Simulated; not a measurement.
C4H12N2Sb, doublet, geometry from GFN2-xTB (the spin is typed, not shown lowest) (all electrons, no relativity); B3LYP5/STO-3G run with an electronic-structure code.

Input for the program:
Input:
```yaml
crystal:
  periodic: [false, false, false]
  atoms:
    - {symbol: Sb, position_ang: [0.23764680, -0.09261147, 0.77843802]}
    - {symbol: N, position_ang: [-0.52305611, 1.56822298, -0.16899013]}
    - {symbol: C, position_ang: [-0.73621053, 1.60312201, -1.58608888]}
    - {symbol: C, position_ang: [-0.18680246, 2.84829050, 0.38618458]}
    - {symbol: H, position_ang: [-1.57698239, 2.26545250, -1.81429636]}
    - {symbol: H, position_ang: [0.14248226, 1.97216852, -2.13270682]}
    - {symbol: H, position_ang: [-0.97408735, 0.59766838, -1.92268459]}
    - {symbol: H, position_ang: [0.72834947, 3.26937282, -0.05140883]}
    - {symbol: H, position_ang: [-1.00165608, 3.55544295, 0.20457249]}
    - {symbol: H, position_ang: [-0.04366713, 2.75342243, 1.46142684]}
    - {symbol: N, position_ang: [-0.20021421, -1.32754175, -0.84810534]}
    - {symbol: C, position_ang: [-0.78307819, -2.59928286, -0.49728625]}
    - {symbol: C, position_ang: [0.87981648, -1.50517900, -1.79027345]}
    - {symbol: H, position_ang: [-1.21864367, -3.05064239, -1.39312358]}
    - {symbol: H, position_ang: [-0.05339321, -3.31042188, -0.08556942]}
    - {symbol: H, position_ang: [-1.57529242, -2.44540605, 0.23285111]}
    - {symbol: H, position_ang: [1.65872818, -2.18868820, -1.42397002]}
    - {symbol: H, position_ang: [0.48088329, -1.92113436, -2.72027085]}
    - {symbol: H, position_ang: [1.33383221, -0.54052244, -2.01070625]}
basis:
  gaussian:
    orbitals: STO-3G
hamiltonian:
  xc: b3lyp5
magnetization: {spin_polarized: true, initial_magnetization: 1}
accuracy: high
```

Output, abridged:

```
Functional definition: B3LYP5
1348 factors; integrals over basis functions are off by at most 8.0e-9 eV
mean field evaluation 1: about -177385.7061 eV, gradient 1.2e1 eV
mean field evaluation 2: about -177384.7434 eV, gradient 1.8e1 eV
mean field evaluation 4: about -177386.6078 eV, gradient 9.6e-1 eV
mean field evaluation 8: about -177386.5559 eV, gradient 1.9e-2 eV
mean field evaluation 16: about -177386.5559 eV, gradient 1.4e-5 eV
mean field -177386.55585814 eV, -6518.8356908605 hartree, gradient 5.6e-8 eV, S^2 0.751257; 0 other end points of the search recorded, 0 dependent functions left out
reference -177386.55590374 eV, -6518.8356925365 hartree; 51, 50 occupied and 18, 19 virtual orbitals, 1348 factors
Total energy: -177386.55590374 eV, -6518.8356925365 hartree
```
